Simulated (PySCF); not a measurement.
Al(H)2(F)(AsH3) (AlAsFH5), SMILES [AsH3].[F][AlH2] (of its parts, which are bonded in the computed structure), neutral, multiplicity 1. Atoms are numbered in the order given.

```xyz
8

Al    -0.6136    -1.5395     0.0000
H     -1.3601    -1.5983     1.3976
H     -1.3601    -1.5983    -1.3976
F      1.0082    -2.0057     0.0000
As     0.0260     1.0860     0.0000
H      0.8811     1.6098     1.1355
H      0.8811     1.6098    -1.1355
H     -0.9974     2.2046     0.0000
```

Geometry: B3LYP-D3(BJ)/def2-SVP.

All values below come from M06-2X/def2-TZVPD (PySCF).

Mulliken values depend strongly on the basis, most of all with diffuse functions as here. ESP charges are fitted to the potential on shells at 1.4 to 2.0 van der Waals radii. Atomic charges (e):

```
atom  Mulliken    IAO  meta-Löwdin  ESP fit
----  --------  -----  -----------  -------
Al1       0.47   0.80         0.65     0.82
H2       -0.14  -0.24        -0.17    -0.29
H3       -0.14  -0.24        -0.17    -0.29
F4       -0.39  -0.62        -0.60    -0.44
As5      -0.60   0.32         0.26     0.00
H6        0.27  -0.01         0.01     0.07
H7        0.27  -0.01         0.01     0.07
H8        0.26  -0.01         0.01     0.06
```
